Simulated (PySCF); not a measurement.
Isomers of [C7H7]+. Theory: PySCF, TDDFT CAM-B3LYP/def2-SVPD, vertical, gas phase, core orbitals frozen in the response. Geometries: GFN2-xTB; one conformer of each isolated species. Triplets are in the Tamm–Dancoff approximation. Ions are computed without counter-ions or solvent.

Question: Rank by computed LUMO energy, lowest first.
A. `C=CC1=C[C+]1C=C`
B. `c1ccc[cH+]cc1`
C. `C=C[C@@H]1C[C+]2C=C21`
D. `C1CC=C[C+]1C#C`
E. `C(#CC[c+]1cc1)C`
F. `C#CC1[C+](C)CC=1`

Answer: D (-7.55 eV), B (-6.67 eV), C (-6.55 eV), A (-6.17 eV), F (-5.97 eV), E (-5.30 eV).

```csv
SMILES,LUMO (eV),S1 (eV),f (S1),HOMO (eV),first f ≥ 0.01 (nm),T1 (eV),S1 mainly
C#C[C+]1C=CCC1,-7.55,3.30,0.000,-14.38,287,2.50,H-1→L (96%)
c1ccc[cH+]cc1,-6.67,4.99,0.000,-15.01,193,3.70,H-1/H→L/L+1 (≥78%)
C=C[C@@H]1C[c+]2cc21,-6.55,3.12,0.000,-13.70,291,2.29,H-1→L (94%)
C=Cc1c[c+]1C=C,-6.17,5.15,0.612,-13.86,241,3.20,H→L (97%)
C#CC1=CC[C+]1C,-5.97,4.39,0.001,-14.06,246,3.45,H-1→L (96%)
CC#CC[c+]1cc1,-5.30,4.46,0.000,-13.37,249,3.89,H-1/H→L/L+1 (≥91%)
```

H and L stand for HOMO and LUMO. A slash joins orbitals within 0.01 eV of each other, whose weights are summed (≥ marks a lower bound).

- `C#C[C+]1C=CCC1`: Löwdin shares by element: HOMO carbon 78% or more (atoms not listed hold the other 22%); LUMO carbon 74% or more (atoms not listed hold the other 26%).
- `c1ccc[cH+]cc1`: Löwdin shares by element: HOMO (one of a set within 0.03 eV) carbon 73% or more (atoms not listed hold the other 27%); LUMO (one of a set within 0.03 eV) carbon 68% or more (atoms not listed hold the other 32%).
- `C=C[C@@H]1C[c+]2cc21`: Löwdin shares by element: HOMO carbon 83% or more (atoms not listed hold the other 17%); LUMO carbon 87% or more.
- `C=Cc1c[c+]1C=C`: Löwdin shares by element: HOMO carbon 68% or more (atoms not listed hold the other 32%); LUMO carbon 72% or more (atoms not listed hold the other 28%).
- `C#CC1=CC[C+]1C`: Löwdin shares by element: HOMO carbon 74% or more (atoms not listed hold the other 26%); LUMO carbon 76% or more (atoms not listed hold the other 24%).
- `CC#CC[c+]1cc1`: Löwdin shares by element: HOMO (one of a set within 0.03 eV) carbon 81% or more (atoms not listed hold the other 19%); LUMO (one of a set within 0.03 eV) carbon 78% or more (atoms not listed hold the other 22%).

Timing: 6 timed runs behind this (TDDFT CAM-B3LYP/def2-SVPD; inputs of 14 atoms) took 26 to 44 s of wall time each (median 30 s), on one thread of Intel Xeon Platinum 8375C (where recorded). Some hosts were shared, so the times are rough.
